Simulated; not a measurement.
Input:
A basis named .json is the Basis Set Exchange file of that set.

Input:
```yaml
crystal:
  periodic: [false, false, false]
  atoms:
    - {symbol: Sb, position_ang: [0.03761511, -0.02343339, 0.35166638]}
    - {symbol: F, position_ang: [0.65470262, 1.33207423, -0.99347740]}
    - {symbol: F, position_ang: [-0.86785490, -1.19928501, -0.99929873]}
basis:
  gaussian:
    orbitals: def2-QZVPP.json
    fitting: {mean_field: def2-universal-jkfit, correlation: def2-QZVPP-RIFIT.json}
total_charge: -1
magnetization: {spin_polarized: false}
correlation: {method: mp2, electrons: outside_noble_gas}
```

Q: What final total energy does it print?

A: -438.99777 Eh (RI-MP2/def2-QZVPP). The basis has 196 functions.
